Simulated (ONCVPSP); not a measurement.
What the settings do to the ONCV potential of uranium

Base potential:

- Element: U (Z = 92)
- Generator: ONCVPSP 4.0.1
- Type: optimised norm-conserving Vanderbilt (ONCV)
- Functional: LDA (Perdew-Zunger)
- Relativity: scalar-relativistic
- Frozen core: [Xe] 4f14 5d10
- Valence charge: 14
- Reference configuration: 5f3 6s2 6p6 6d1 7s2
- Partial waves: 6s+7s: rc 2.80 bohr, ncon 4, nbas 8, qcut 3.8 1/bohr, 3 projectors, debl 0.7 Ha; 6p: rc 2.95 bohr, ncon 4, nbas 7, qcut 3.8 1/bohr, 2 projectors, debl 2.5 Ha; 6d: rc 4.00 bohr, ncon 5, nbas 10, qcut 3.1 1/bohr, 2 projectors, debl 2.8 Ha; 5f: rc 1.95 bohr, ncon 5, nbas 9, qcut 9.6 1/bohr, 2 projectors, debl 3.3 Ha
- Local potential: polynomial inside 1.90 bohr (lpopt 3, dvloc0 2 Ha)
- Core correction: polynomial model core, fcfact 0.2

Cutoffs, loose and tight: the cutoffs (Ha) at which the residual kinetic energy of the hardest occupied pseudo-wave falls to 1 and 0.1 mHa per electron. They do not see the model core or the augmentation charge, which bear on the density cutoff. Test errors are all-electron minus pseudo excitation energies from the reference, over the configurations 5f3 6s2 6p6 6d1 7s1; 5f3 6s2 6p6 6d1 7s0; 5f3 6s2 6p6 6d0 7s0; 5f3 6s2 6p6 6d2 7s0. A dash means not determined; rows that change the core or the reference have their own tests. The largest error is taken over the tests solved by every variant that gives reliable tests at all: 5f3 6s2 6p6 6d1 7s0; 5f3 6s2 6p6 6d1 7s1; 5f3 6s2 6p6 6d2 7s0.

A true bound ghost makes a file unfit for plane-wave use even where its test errors are small: the radial tests pick states by their node count and pass the ghost by.

```tsv
change	outcome	cutoff, loose	cutoff, tight	bound ghosts	GHOST(+) flags above zero	largest test error (meV)
base	generated	35 Ha	39 Ha	none	d	-18
core correction polynomial model core, fcfact 0.5	generated	35 Ha	39 Ha	none	d	-18
f: rc 2.56	generated	28 Ha	32 Ha	none	d	-18
p: qcut 4.6	generated	35 Ha	39 Ha	none	d	-18
d: nbas 8	generated	35 Ha	39 Ha	none	d	-22
d: qcut 4.2	generated	35 Ha	39 Ha	none	none	-26
local potential polynomial inside 1.50 bohr (lpopt 5, dvloc0 6 Ha)	generated	35 Ha	39 Ha	d	s	-29
p: rc 2.04	generated	35 Ha	39 Ha	none	d	-19
```

Time and hardware: 8 timed runs behind this needed 6.9 to 9.6 s of wall time each (median 7.4 s), on one thread (processor not recorded).
